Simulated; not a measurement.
A set of 12 reactions (redistribution), with CCSD(T)/CBS values in kJ/mol:

```
                                                                                                                               reaction     ΔE
                                                `CS[SiH](F)[SiH3]` + `Cl[SiH2][GeH2][Cl]` → `F[SiH]([SiH3])[SiH2]Cl` + `C[S][GeH2][Cl]`   32.5
                                                           `[CH3][SnH]([CH3])[SiH3]` + `CO[SiH2]P` → `[CH3][SnH2][SiH3]` + `CCO[SiH2]P`   16.7
                                                      `[Cl][Zr]([Cl])([Cl])[Cl]` + `C#CB(F)F` → `C#[C][Zr]([Cl])([Cl])[Cl]` + `FB(F)Cl`   98.8
                                                                    `C[SiH](S)O[SiH3]` + `C[SiH2]BO` → `C[SiH](O)O[SiH3]` + `C[SiH2]BS`  -14.2
                                                              `[NH2][Al]([Cl])[Br]` + `BC(C)(C)F` → `[NH2][Al]([F])[Br]` + `BC(C)(C)Cl`  -65.1
                                                          `Cl[SiH](Cl)I` + `C=C[SiH2][S][AlH2]` → `C=C[SiH2]S[SiH](Cl)Cl` + `[AlH2][I]`  -22.2
`[OH][W]([OH])([OH])([OH])([F])[Cl]` + `[CH3][Ti]([OH])([Cl])[Cl]` → `[OH][W]([OH])([OH])([OH])([OH])[F]` + `[CH3][Ti]([Cl])([Cl])[Cl]`   -0.7
                                                                `OCO[SiH2]F` + `O[SiH2]C[SiH](O)O` → `O[SiH](O)C[SiH2]F` + `OCO[SiH2]O`   -6.9
                                                                  `[F][GeH2][SH]` + `[AlH2][CH2]Cl` → `[F][GeH2][CH2]Cl` + `[AlH2][SH]`  -62.7
      `FC(F)(F)C1=CC(C(F)(F)F)=[O+][Zn-]([Cl])[O]1` + `C[O][Sn][CH3]` → `C[O][Zn][Cl]` + `[CH3][Sn-]1[O]C(C(F)(F)F)=CC(C(F)(F)F)=[O+]1`   13.1
                                                 `[AlH]1[SiH2][S]1` + `C/C([SiH3])=N\[SiH3]` → `[SiH3][SiH]1[AlH][S]1` + `CC(=N)[SiH3]`   11.2
                                                      `C[SiH](F)[SiH2]Cl` + `C[SiH2]OB[SiH3]` → `C[SiH](F)B[SiH3]` + `C[SiH2]O[SiH2]Cl`   18.5
```

Program: an electronic-structure code. Geometries: PBE0-D4/def2-TZVP. ΔE: electronic, gas phase. CCSD(T)/CBS adds triple-zeta CCSD(T) − MP2 to the extrapolated MP2 energy (def2 sets, frozen cores). This one scheme is used for every species. Functionals use def2-TZVPP. B3LYP here is the variant with VWN-RPA as its local correlation; programs differ in this. Elements past krypton have def2 core potentials. For Br, Ge, I, Sn, Ti, W, Zr outer-core shells are correlated without core-valence functions, which leaves a few kJ/mol of doubt a bond. Scalar relativity is left out up to krypton. One conformer a species, not always the lowest. Close contacts that the SMILES don't draw, and that count in the energies: Cl···B 2.09 Å in `BC(C)(C)Cl`.

(1) Give the mean, mean absolute and largest difference (level minus CCSD(T)/CBS, kJ/mol) for: PBE-D4, PBE0-D4, B3LYP-D4, ωB97M-V, PBE, PBE0, B3LYP, HF/def2-TZVPP, CCSD/def2-TZVPP, CCSD(T)/def2-TZVPP, MP2/def2-QZVPP, HF/CBS(def2), MP2/CBS(def2), CCSD/CBS(def2). (Best estimate.)

The largest T1 diagnostic in the set is 0.022, for `[CH3][Ti]([Cl])([Cl])[Cl]` (customary mark 0.02).

CCSD(T)/CBS is a level of theory with its own doubt, and the functionals carry their triple-zeta basis error, so these figures describe this set and don't rank the functionals.

Results:

(1) Computed: 
```tsv
level	mean	mean absolute	largest
PBE-D4	0.2	6.1	18.0
PBE0-D4	0.5	4.1	10.8
B3LYP-D4	1.5	3.9	6.4
ωB97M-V	1.1	3.6	-7.0
PBE	0.9	6.1	19.3
PBE0	1.2	4.4	12.0
B3LYP	2.5	4.2	10.8
HF/def2-TZVPP	4.2	10.0	42.5
CCSD/def2-TZVPP	-0.5	3.1	8.7
CCSD(T)/def2-TZVPP	-1.2	2.1	-7.7
MP2/def2-QZVPP	-1.2	3.4	-12.1
HF/CBS(def2)	4.4	10.1	39.6
MP2/CBS(def2)	-0.8	3.6	-11.6
CCSD/CBS(def2)	0.7	1.6	7.6
```

Wall-clock times of runs on species here (4 to 19 atoms): PBE-D4/def2-TZVPP single point (48 runs), 0.6 to 25 s each on 2 to 11 threads, plus one NVIDIA H100 GPU for 9 of the runs; B3LYP-D4/def2-TZVPP single point (48 runs), 0.8 to 24 s each on 2 to 11 threads, plus one NVIDIA H100 GPU for 9 of the runs; wB97M-V/def2-TZVPP single point (48 runs), 2.6 to 25 s each on 2 to 11 threads, plus one NVIDIA H100 GPU for 9 of the runs; MP2/def2-QZVPP single point (43 runs), 3.5 to 46 s each on 2 to 11 threads, plus one NVIDIA H100 GPU for 8 of the runs; PBE0-D4/def2-TZVP relaxation (48 runs), 3.3 s to 6.5 min each on 2 to 11 threads, plus one NVIDIA H100 GPU for 10 of the runs; PBE0-D4/def2-TZVP vibrational analysis (31 runs), 4.3 s to 5.6 min each on 2 to 11 threads, plus one NVIDIA H100 GPU for 4 of the runs. They ran on various AMD EPYC, Arm Neoverse and Intel Xeon processors (where recorded). Some hosts and some GPUs were shared, so the times are rough. The program was a development build.
